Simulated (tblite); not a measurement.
C6H13NSi2.
Bonds: C1–C2 (double), C2–Si3, Si3–C4, C4–N5, N5–Si6, N5–C7, C7–C8 (double), C8–C9, C7–C9. Hydrogens: H10, H11 on C1; H12 on C2; H13, H14 on Si3; H15, H16 on C4; H17, H18, H19 on Si6; H20 on C8; H21, H22 on C9.

Computed with GFN2-xTB (tblite), gas phase: L-BFGS steps from a force-field or distance-geometry start until the largest atomic force falls under 0.01 eV/Å.

Step 26: E = -700.2170 eV
```
atom  x, y, z in Å  |  force x, y, z in eV/Å
C1      4.2386    0.1042   -0.0394   -0.034  -0.014  -0.009
C2      3.1452   -0.0928   -0.7621   -0.051   0.028   0.006
Si3     1.5570   -0.9180   -0.1513    0.072   0.022  -0.002
C4      0.2431    0.4332    0.2058    0.004  -0.011  -0.003
N5     -1.1228   -0.0563    0.3866    0.011   0.066  -0.011
Si6    -1.6190   -1.1380    1.6362    0.022   0.044  -0.027
C7     -2.0422    0.4791   -0.4784    0.007  -0.033  -0.023
C8     -2.5280    0.6150   -1.6749    0.032   0.048  -0.044
C9     -3.1789    1.4584   -0.6028    0.004  -0.015  -0.045
H10     5.1285    0.5702   -0.4398   -0.056  -0.003   0.008
H11     4.3001   -0.1964    0.9948   -0.021  -0.022  -0.029
H12     3.1615    0.2412   -1.7953   -0.017  -0.024   0.037
H13     1.8496   -1.6321    1.0957    0.008  -0.034   0.002
H14     1.0513   -1.8271   -1.1873    0.011   0.022   0.018
H15     0.2364    1.1615   -0.6101   -0.022  -0.046  -0.044
H16     0.5402    0.9968    1.0988   -0.022  -0.034   0.046
H17    -1.4616   -0.5626    2.9773    0.041   0.055   0.014
H18    -0.7984   -2.3465    1.5278    0.002  -0.028   0.021
H19    -3.0264   -1.4037    1.3600   -0.016  -0.001  -0.002
H20    -2.5418    0.3992   -2.7151    0.034   0.036   0.007
H21    -4.1718    1.2083   -0.2441    0.051  -0.054   0.044
H22    -2.9709    2.5258   -0.5833   -0.060  -0.002   0.036
```

Step 27: E = -700.2186 eV
```
atom  x, y, z in Å  |  force x, y, z in eV/Å
C1      4.2389    0.1045   -0.0413   -0.014  -0.007   0.014
C2      3.1445   -0.0917   -0.7613   -0.033   0.031  -0.008
Si3     1.5606   -0.9188   -0.1517    0.003   0.036   0.023
C4      0.2438    0.4307    0.2053    0.017   0.012  -0.007
N5     -1.1219   -0.0572    0.3863   -0.005   0.052   0.000
Si6    -1.6219   -1.1353    1.6372    0.034   0.022  -0.011
C7     -2.0413    0.4782   -0.4783   -0.001  -0.010  -0.026
C8     -2.5240    0.6171   -1.6755    0.008   0.065  -0.038
C9     -3.1794    1.4570   -0.6027   -0.001  -0.014  -0.032
H10     5.1289    0.5702   -0.4395   -0.040   0.011  -0.017
H11     4.3011   -0.1956    0.9918   -0.020  -0.038   0.015
H12     3.1593    0.2416   -1.7931   -0.017  -0.006  -0.011
H13     1.8494   -1.6337    1.0937    0.017  -0.048   0.026
H14     1.0564   -1.8248   -1.1888    0.001   0.000  -0.005
H15     0.2348    1.1570   -0.6128   -0.008  -0.047  -0.030
H16     0.5405    0.9968    1.0978   -0.025  -0.044   0.024
H17    -1.4617   -0.5611    2.9785    0.039   0.060   0.012
H18    -0.8047   -2.3469    1.5318    0.002  -0.023   0.016
H19    -3.0298   -1.4008    1.3633   -0.017   0.005  -0.005
H20    -2.5384    0.4041   -2.7160    0.041   0.033  -0.002
H21    -4.1733    1.2016   -0.2459    0.097  -0.026   0.026
H22    -2.9723    2.5263   -0.5795   -0.079  -0.062   0.037
```

Step 28: E = -700.2203 eV
```
atom  x, y, z in Å  |  force x, y, z in eV/Å
C1      4.2388    0.1046   -0.0430    0.003   0.003   0.034
C2      3.1433   -0.0898   -0.7604   -0.008   0.029  -0.018
Si3     1.5644   -0.9190   -0.1517   -0.072   0.025   0.048
C4      0.2448    0.4284    0.2047    0.019   0.029  -0.007
N5     -1.1210   -0.0570    0.3859   -0.022   0.025   0.017
Si6    -1.6244   -1.1321    1.6379    0.034  -0.005   0.012
C7     -2.0403    0.4770   -0.4789   -0.002   0.017  -0.034
C8     -2.5197    0.6206   -1.6768   -0.003   0.065  -0.026
C9     -3.1798    1.4552   -0.6032   -0.005  -0.016  -0.005
H10     5.1283    0.5705   -0.4396   -0.019   0.024  -0.039
H11     4.3018   -0.1956    0.9890   -0.018  -0.051   0.053
H12     3.1566    0.2419   -1.7912   -0.016   0.015  -0.058
H13     1.8495   -1.6363    1.0921    0.024  -0.054   0.040
H14     1.0618   -1.8222   -1.1904   -0.006  -0.017  -0.020
H15     0.2330    1.1515   -0.6165    0.012  -0.036  -0.015
H16     0.5405    0.9959    1.0975   -0.023  -0.045  -0.003
H17    -1.4609   -0.5584    2.9799    0.035   0.060  -0.002
H18    -0.8112   -2.3478    1.5364   -0.003  -0.009   0.011
H19    -3.0335   -1.3977    1.3668   -0.002   0.014  -0.006
H20    -2.5340    0.4100   -2.7171    0.047   0.028  -0.028
H21    -4.1732    1.1937   -0.2472    0.111  -0.008   0.012
H22    -2.9753    2.5259   -0.5748   -0.086  -0.095   0.036
```

Step 29: E = -700.2228 eV
```
atom  x, y, z in Å  |  force x, y, z in eV/Å
C1      4.2392    0.1050   -0.0450    0.013   0.014   0.047
C2      3.1419   -0.0864   -0.7595    0.019   0.020  -0.021
Si3     1.5689   -0.9192   -0.1510   -0.138  -0.008   0.065
C4      0.2461    0.4250    0.2035    0.006   0.035  -0.004
N5     -1.1202   -0.0569    0.3857   -0.042  -0.011   0.036
Si6    -1.6281   -1.1273    1.6398    0.024  -0.034   0.041
C7     -2.0388    0.4755   -0.4802    0.004   0.046  -0.046
C8     -2.5129    0.6272   -1.6792   -0.003   0.049  -0.009
C9     -3.1804    1.4517   -0.6040   -0.005  -0.020   0.030
H10     5.1278    0.5714   -0.4408    0.002   0.034  -0.055
H11     4.3030   -0.1962    0.9857   -0.015  -0.058   0.081
H12     3.1524    0.2431   -1.7897   -0.011   0.039  -0.096
H13     1.8501   -1.6414    1.0903    0.028  -0.053   0.045
H14     1.0706   -1.8188   -1.1940   -0.014  -0.030  -0.028
H15     0.2306    1.1423   -0.6225    0.038  -0.011   0.002
H16     0.5403    0.9941    1.0962   -0.018  -0.034  -0.032
H17    -1.4598   -0.5532    2.9824    0.031   0.058  -0.026
H18    -0.8222   -2.3497    1.5440   -0.008   0.010   0.004
H19    -3.0399   -1.3918    1.3725    0.027   0.028  -0.005
H20    -2.5260    0.4201   -2.7192    0.053   0.025  -0.066
H21    -4.1716    1.1816   -0.2497    0.089   0.000   0.006
H22    -2.9814    2.5232   -0.5664   -0.081  -0.100   0.033
```

Problem. Estimate the geometry and energy of step 30. (The exact step hangs on the optimiser's Hessian estimate; all steps are aligned on step 29, rigid shifts and turns removed.)

Solution. E = -700.2263 eV, largest force 0.184 eV/Å
```
atom  x, y, z in Å  |  force x, y, z in eV/Å
C1      4.2408    0.1063   -0.0477    0.010   0.024   0.049
C2      3.1406   -0.0807   -0.7584    0.037   0.002  -0.017
Si3     1.5736   -0.9198   -0.1491   -0.164  -0.058   0.061
C4      0.2474    0.4195    0.2013   -0.023   0.026   0.000
N5     -1.1200   -0.0576    0.3861   -0.059  -0.046   0.049
Si6    -1.6347   -1.1204    1.6442    0.006  -0.059   0.067
C7     -2.0363    0.4735   -0.4821    0.016   0.067  -0.059
C8     -2.5019    0.6380   -1.6831    0.004   0.017   0.009
C9     -3.1813    1.4454   -0.6042   -0.003  -0.028   0.062
H10     5.1282    0.5736   -0.4441    0.015   0.037  -0.060
H11     4.3059   -0.1976    0.9820   -0.008  -0.057   0.088
H12     3.1460    0.2463   -1.7888    0.000   0.060  -0.107
H13     1.8513   -1.6505    1.0882    0.028  -0.043   0.042
H14     1.0851   -1.8142   -1.2012   -0.024  -0.040  -0.025
H15     0.2275    1.1274   -0.6322    0.067   0.028   0.021
H16     0.5400    0.9912    1.0928   -0.009  -0.008  -0.056
H17    -1.4588   -0.5445    2.9866    0.026   0.056  -0.051
H18    -0.8411   -2.3527    1.5565   -0.007   0.028  -0.007
H19    -3.0501   -1.3809    1.3823    0.063   0.045  -0.004
H20    -2.5117    0.4372   -2.7233    0.062   0.025  -0.101
H21    -4.1688    1.1629   -0.2547    0.023  -0.006   0.008
H22    -2.9922    2.5169   -0.5519   -0.062  -0.071   0.029
```

The energy changes by -0.0035 eV. The first-order estimate −F·Δx gives -0.0046 eV and the mean of the old and new forces, exact on a quadratic surface, -0.0034 eV. The step makes an angle of 77° with the force vector and moves no atom by more than 0.023 Å.

The cost below is that of the whole relaxation. On one thread of an Intel Xeon Platinum 8259CL at 2.50 GHz, shared host, this took 4.0 s of wall time.
